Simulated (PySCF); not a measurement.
These are PBE-D3(BJ)/def2-TZVP // r2SCAN-D4/def2-TZVP in PySCF values and carry that method's errors. Gas-phase values, no solvent. Delta-SCF ions had no search for a lower state. Excitations are Tamm–Dancoff values on a coarser integration grid. The basis has no diffuse functions, so Rydberg states are missing or too high.

Reference species (SMILES): `C[CH+]C#N` (not the most basic site) (charge +1, multiplicity 1).

```json
{
 "S1 oscillator strength": "0.000",
 "vertical ionisation energy (Delta-SCF)": "18.87 eV",
 "brightest of the four lowest singlets (TDA)": "5.67 eV"
}
```

Changed species: `C(C#[NH+])=C` (proton added at N4; the reference has proton added at C1).

Q: Give the shifts of the S1 oscillator strength, vertical ionisation energy (Delta-SCF) and brightest of the four lowest singlets (TDA).

A: the S1 oscillator strength hardly moves; the vertical ionisation energy (Delta-SCF) falls by 2.00 eV, to 16.87 eV; the brightest of the four lowest singlets (TDA) increases by 0.98 eV, to 6.65 eV.
